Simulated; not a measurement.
`OCB1C=C1` + H₂ → `B1C=C1` + CH₃OH  (hydrogenolysis of a B–C bond)

Gas-phase electronic energies from the program, PBE0-D4/def2-TZVP geometries. CCSD(T)/CBS is the MP2 limit (def2-TZVPP, def2-QZVPP) plus CCSD(T) − MP2 in def2-TZVPP, frozen cores. This one scheme is used for every species. DFT in def2-TZVPP. One conformer a species, not always the lowest.

```csv
level,ΔE (eV)
PBE-D4,-0.15
B97M-V,-0.24
HF/def2-TZVPP,-0.51
CCSD/CBS(def2),-0.30
```

(1) What does CCSD(T)/CBS give? (An estimate is asked.)

Largest T1 diagnostic among the species: 0.010.

Answers

(1) The calculation gave: -0.25 eV. The listed levels differ from it by 0.10, 0.01, -0.26, -0.05 eV.

From r2SCAN to r2SCAN0 (25 % exact exchange), in def2-TZVPP and without D4, ΔE moves by −0.04 eV. In def2-TZVPP, CCSD(T) changes the Hartree–Fock value by +0.26 eV (the triples alone add +0.05 eV) and MP2 changes it by +0.30 eV.

CCSD(T)/CBS has its own doubt, a few kJ/mol and more with outer-core shells, so smaller differences from it don't rank the levels.

Wall-clock times of runs on species here (2 to 10 atoms): PBE0-D4/def2-TZVPP single point (4 runs), 0.05 to 8 s each; CCSD(T)/def2-QZVPP single point (3 runs), 0.15 s to 4.5 min each. They ran on 2 threads of Arm Neoverse V2 or Intel Xeon at 2.5 GHz (where recorded). Some hosts were shared with other jobs. The program was a development build.
